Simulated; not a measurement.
Input (B3LYP-D3(BJ)/def2-TZVP):

Input:
```yaml
crystal:
  periodic: [false, false, false]
  atoms:
    - {symbol: B, position_ang: [-0.07265120, -0.38196360, 0.49335715]}
    - {symbol: F, position_ang: [1.21354482, -0.48173481, 0.30525627]}
    - {symbol: I, position_ang: [-1.21504373, 0.88498637, -0.74744686]}
basis:
  gaussian:
    orbitals: def2-TZVP
hamiltonian:
  xc: b3lyp
  dispersion: d3bj
magnetization: {spin_polarized: true, initial_magnetization: 1}
relax: {f_tol: 0.002, max_steps: 150}
```

End of the output:

```
the calculation of the forces begins
reference -11498.39625592 eV, -422.5582685122 hartree; 20, 19 occupied and 92, 93 virtual orbitals, 736 factors
relax step   6: F+E_penalty+E_count = -11498.49694167 eV  Δ(F+E_penalty+E_count) = -1.833e-6 eV  max|allowed force component| = 5.831e-5 eV/Å  Δτ_max = 0.0003 Å  (37 SCF iters, accepted)
integrals: 0.03 GiB planned
736 factors; their error is unknown
mean field: 0.42 GiB planned
mean field evaluation 64: about -11498.3961 eV, gradient 1.4e-5 eV
mean field -11498.39606623 eV, -422.5582615410 hartree, gradient 1.4e-5 eV, S^2 0.753645; 1 other end points of the search recorded, 0 dependent functions left out
the calculation of the forces begins
reference -11498.39625592 eV, -422.5582685122 hartree; 20, 19 occupied and 92, 93 virtual orbitals, 736 factors
Total energy: -11498.49713136 eV, -422.5619756163 hartree
Atom 0 at    -0.047683    -0.373936     0.477800 Å, force    -0.000058     0.000028    -0.000019 eV/Å
Atom 1 at     1.232742    -0.509498     0.333841 Å, force     0.000044    -0.000009    -0.000000 eV/Å
Atom 2 at    -1.259209     0.904722    -0.760475 Å, force     0.000014    -0.000019     0.000020 eV/Å
Dipole moment:    -0.007386     0.010363    -0.010616 e Å
```
